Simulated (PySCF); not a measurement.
## Cf⁸⁷⁺: ionisation energy

Cf⁸⁷⁺ [Ne] 3s1 (2S) → Cf⁸⁸⁺ [Ne] (1S), as a difference of total energies. All numbers are calculated (PySCF 2.14, scalar relativity by spin-free X2C-1e, in an even-tempered Gaussian basis (16 s from 34 bohr⁻², ratio 2.5; 13 p from 44 bohr⁻², ratio 2.5; 4 d from 160 bohr⁻², ratio 2.7; 4 f from 240 bohr⁻², ratio 2.7)). Correlated levels: outer shells: 1s2 frozen; virtual orbitals above 40 to 60 times the deepest correlated orbital energy dropped. The calculations carry no spin-orbit coupling.

| method | ionisation energy (eV) |
| --- | --- |
| UHF | 14300.2 |
| MP2 (outer shells) | 14301.1 |
| SCS-MP2 (outer shells) | 14300.9 |
| CCSD (outer shells) | 14301.1 |
| CCSD(T) (outer shells) | 14301.1 |

Breit and QED terms and the two-electron picture change are absent.

For comparison: 14280 ± 250 eV (theoretical estimate listed by NIST; NIST Atomic Spectra Database, ionization energies).
